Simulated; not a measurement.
The numbers below are computed, except where a source is named.
The indium ion In2+, 47 electrons, occupied as [Kr] 4d9.5 5s1 4f0.5 (fractional occupations, a model configuration). Level of theory: scalar-relativistic Kohn-Sham, LDA (Slater exchange, Perdew-Wang correlation), spin-polarised, spherical densities, finite nucleus; open shells are filled with parallel spins first (spin-orbit coupling, left out, can overturn this in heavy ions); Fermi nuclear charge, rms radius 4.6156 fm (a radial shooting solver on a logarithmic mesh with Libxc functionals).

X-ray form factor f0, the Fourier transform of the density (f0(0) = 47):

| sin(theta)/lambda (1/angstrom) | f0 (electrons) |
|---|---|
| 0.05 | 46.202 |
| 0.1 | 44.429 |
| 0.15 | 42.157 |
| 0.2 | 39.531 |
| 0.25 | 36.777 |
| 0.3 | 34.084 |
| 0.4 | 29.274 |
| 0.5 | 25.457 |
| 0.6 | 22.578 |
| 0.8 | 18.724 |
| 1 | 16.013 |
| 1.25 | 13.063 |
| 1.5 | 10.494 |
| 2 | 7.101 |

Cost: the run behind this took 0.21 s of wall time on one thread (processor not recorded).
